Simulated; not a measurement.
AlF3, singlet, at a GFN2-xTB geometry (such geometries of metal compounds can be far from the true shape), atoms displaced at random by about 0.1 Å a coordinate.

The program was given this input:
Input:
```yaml
crystal:
  periodic: [false, false, false]
  atoms:
    - {symbol: Al, position_ang: [-0.10398162, -0.01186975, -0.04230494]}
    - {symbol: F, position_ang: [-0.06525819, 1.65935085, -0.01612460]}
    - {symbol: F, position_ang: [1.57003544, -0.95092118, 0.04529715]}
    - {symbol: F, position_ang: [-1.61861058, -0.78111655, -0.20460522]}
basis:
  gaussian:
    orbitals: STO-3G
hamiltonian:
  xc: hf
relax: {}
```

Task: Predict the dipole moment from HF/STO-3G.

Result: 0.00 D

Task: Estimate the Mulliken (on the basis functions themselves) charges in atom order that HF/STO-3G returns for this input.

Result: Al1 1.18, F2 -0.39, F3 -0.39, F4 -0.39

Task: Give the number of basis functions at the level HF/STO-3G.

Result: 24

Task: Estimate the total energy at the end of the optimisation that HF/STO-3G returns for this input.

Result: -533.2498 Eh
